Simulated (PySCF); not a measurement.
## Spin-rotation constants: `C#C[Si@H]([AsH2])C=C`, C₄H₇AsSi

Geometry:
```
atom   x (Å)   y (Å)   z (Å)
  C1  -1.123   2.975  -0.086
  C2  -0.575   1.915   0.155
 Si3   0.275   0.312   0.446
 As4   1.571  -0.136  -1.487
  C5  -0.991  -1.042   0.695
  C6  -1.120  -2.111  -0.097
  H7  -1.610   3.912  -0.291
  H8   1.115   0.466   1.672
  H9   2.437  -1.145  -0.733
 H10   2.515   1.013  -1.151
 H11  -1.670  -0.942   1.553
 H12  -0.481  -2.268  -0.975
 H13  -1.876  -2.883   0.087
```

Theory: GIAO wB97X-D/pcSseg-1 magnetisability, rotational g tensor and spin-rotation constants, non-relativistic, gas phase in PySCF. Geometry: PBE0-D3(BJ)/def2-SVP.

The calculation is non-relativistic, which matters for the atoms heavier than Zn.

Question: Give the nuclear spin-rotation constants along the inertial axes (H = +C I·J) beside the isotropic shieldings.

Answer: Rotational constants 1.9177, 1.3740, 0.8885 GHz. A star marks the isotopologue with that one atom substituted, in its own axes.
| atom | isotope | Caa (kHz) | Cbb (kHz) | Ccc (kHz) | mean (kHz) | σ (ppm) |
| --- | --- | --- | --- | --- | --- | --- |
| As4 | 75As | 1.918 | 1.161 | 0.982 | 1.354 | 1936.5 |
| H7 | 1H | -0.122 | -0.065 | -0.075 | -0.087 | 28.8 |
| H8 | 1H | -0.170 | -0.113 | 0.045 | -0.079 | 26.3 |
| H9 | 1H | -0.137 | -0.107 | -0.041 | -0.095 | 29.5 |
| H10 | 1H | -0.189 | -0.030 | -0.066 | -0.095 | 29.5 |
| H11 | 1H | 0.131 | -0.098 | -0.089 | -0.019 | 24.9 |
| H12 | 1H | 0.119 | -0.112 | -0.081 | -0.025 | 25.3 |
| H13 | 1H | -0.154 | 0.091 | -0.080 | -0.048 | 25.0 |
| C1 | 13C* | 0.488 | 0.342 | 0.296 | 0.375 | 76.5 |
| C2 | 13C* | 0.451 | 0.280 | 0.274 | 0.335 | 98.3 |
| Si3 | 29Si* | -1.057 | -0.780 | -0.538 | -0.792 | 398.2 |
| C5 | 13C* | 0.810 | 0.527 | 0.164 | 0.500 | 44.3 |
| C6 | 13C* | 0.790 | 0.555 | 0.173 | 0.506 | 38.3 |

For the geometry as given, no vibrational averaging.

Question: How do the rotational constants and the g tensor change when H7, H8, H9, H10, H11, H12, H13 are replaced by deuterium?

Answer: Constants 1.6462, 1.2603, 0.8058 GHz; g -0.0122, -0.0091, -0.0028, against -0.0143, -0.0098, -0.0031 before.

Cost: the PySCF run behind this (13 atoms in its input) took 37 s on one thread of Arm Neoverse V2, with a peak memory of 0.96 GiB. The host was shared with other jobs, which can slow a run.
